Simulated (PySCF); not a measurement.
Zn(NH2)(SeH) (H3NSeZn), SMILES [NH2][Zn][SeH]. Heavy atoms are numbered as in [Zn:1]([NH2:2])[SeH:5]. Hydrogens are named by the atom that carries them.

Geometry: B3LYP-D3(BJ)/def2-SVP. The structure was generated by enumeration; whether it is a known compound was not checked. The values are those of a single conformer.

Level of theory: ωB97X/def2-TZVPD run with PySCF.

Mulliken values depend strongly on the basis, most of all with diffuse functions as here. ESP charges are fitted to the potential on shells at 1.4 to 2.0 van der Waals radii. Atomic charges (e), one atom of each kind:

| atom | IAO | Mulliken | ESP fit | meta-Löwdin |
|---|---|---|---|---|
| Zn1 | 1.27 | 0.10 | 0.63 | 1.15 |
| N2 (NH2) | -1.17 | -0.47 | -0.87 | -1.00 |
| H on N2 | 0.25 | 0.20 | 0.27 | 0.21 |
| Se5 (SeH) | -0.65 | -0.15 | -0.35 | -0.61 |
| H on Se5 | 0.05 | 0.11 | 0.07 | 0.06 |
